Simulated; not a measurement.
Reactions of C2H9ClSi2 (`C[SiH](C)[SiH2]Cl`).

Calculated with an electronic-structure code (gas phase, PBE0-D4/def2-TZVP geometries, no zero-point term in ΔE). CCSD(T)/CBS adds triple-zeta CCSD(T) − MP2 to the extrapolated MP2 energy (def2 sets, frozen cores). This one scheme is used for every species. For Br, Ga, Ge outer-core shells are correlated without core-valence functions, which leaves a few kJ/mol of doubt a bond. Scalar relativity is left out up to krypton. Each species was taken in one conformer, which may not be the lowest. Close contacts that the SMILES don't draw, and that count in the energies: Ga···Cl 2.78 Å in `Cl[SiH2][CH2][GaH2]`.

Problem. Order these by ΔE at CCSD(T)/CBS, lowest first. (An estimate is asked.)
A. `C[SiH](C)[SiH2]Cl` + `[SH][Al]([Cl])[Br]` → `C[SiH](S)[SiH2]Cl` + `[CH3][Al]([Cl])[Br]`
B. `C[SiH](C)[SiH2]Cl` + `N[SiH2]F` → `F[SiH2]N[SiH2]Cl` + `C[SiH2]C`
C. `C[SiH](C)[SiH2]Cl` + `CBC` → `C[SiH2][SiH2]Cl` + `CBCC`
D. `C[SiH](C)[SiH2]Cl` + `F[SiH2]S[SiH2]Cl` → `F[SiH2][SiH2]Cl` + `C[SiH](C)S[SiH2]Cl`
E. `C[SiH](C)[SiH2]Cl` + `CO[CH2][GaH2]` → `CO[SiH](C)C` + `Cl[SiH2][CH2][GaH2]`
F. `C[SiH](C)[SiH2]Cl` + `[SiH3]OB(S)Cl` → `C[SiH](S)[SiH2]Cl` + `CB(Cl)O[SiH3]`
G. `C[SiH](C)[SiH2]Cl` + `[OH][GeH3]` → `Cl[SiH2][O][GeH3]` + `C[SiH2]C`

Solution. E (-55.6 kcal/mol), G (-29.5 kcal/mol), B (-16.0 kcal/mol), F (-4.0 kcal/mol), D (+1.2 kcal/mol), A (+9.5 kcal/mol), C (+12.4 kcal/mol).

Largest T1 diagnostic: 0.012, for `[SiH3]OB(S)Cl`.

Wall-clock times of runs on species here (5 to 15 atoms): PBE0-D4/def2-TZVP relaxation (20 runs), 2.2 s to 5.7 min each on 2 to 4 threads, plus one NVIDIA H100 GPU for 3 of the runs; PBE0-D4/def2-TZVP vibrational analysis (14 runs), 11 s to 7.8 min each on 2 to 4 threads. They ran on various AMD EPYC, Arm Neoverse and Intel Xeon processors (where recorded). Some hosts and some GPUs were shared, and the program was a development build.
